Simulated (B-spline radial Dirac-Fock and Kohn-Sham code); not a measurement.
X-ray scattering factor of Bk⁵⁶⁺

System: Bk⁵⁶⁺ in the configuration 1s2 2s2 2p6 3s2 3p6 3d10 4s2 4p6 4d5.

These are calculated numbers from a B-spline atomic structure program; the model is configuration-average Dirac-Fock orbitals. f₀ is the Fourier transform of the spherical electron density, S the Waller-Hartree incoherent function, and s = sin θ/λ.

| s (Å⁻¹) | f₀ | S |
| --- | --- | --- |
| 0 | 41.000 | 0.000 |
| 0.05 | 40.971 | 0.026 |
| 0.1 | 40.883 | 0.103 |
| 0.15 | 40.738 | 0.230 |
| 0.2 | 40.536 | 0.406 |
| 0.25 | 40.279 | 0.629 |
| 0.3 | 39.969 | 0.896 |
| 0.35 | 39.607 | 1.205 |
| 0.4 | 39.197 | 1.553 |
| 0.45 | 38.740 | 1.935 |
| 0.5 | 38.241 | 2.348 |
| 0.6 | 37.126 | 3.253 |
| 0.7 | 35.881 | 4.237 |
| 0.8 | 34.535 | 5.272 |
| 0.9 | 33.119 | 6.333 |
| 1 | 31.662 | 7.398 |
| 1.1 | 30.192 | 8.452 |
| 1.2 | 28.734 | 9.485 |
| 1.4 | 25.937 | 11.461 |
| 1.6 | 23.398 | 13.304 |
| 1.8 | 21.183 | 15.017 |
| 2 | 19.303 | 16.603 |
| 2.5 | 15.829 | 20.029 |
| 3 | 13.422 | 22.733 |
| 3.5 | 11.450 | 24.903 |
| 4 | 9.706 | 26.735 |
| 5 | 7.046 | 29.732 |
| 6 | 5.567 | 32.035 |

f₀ starts at the number of electrons, 41, and has fallen to half at s ≈ 1.87 Å⁻¹. The sum of ⟨r²⟩ over the electrons is 1.588 bohr².
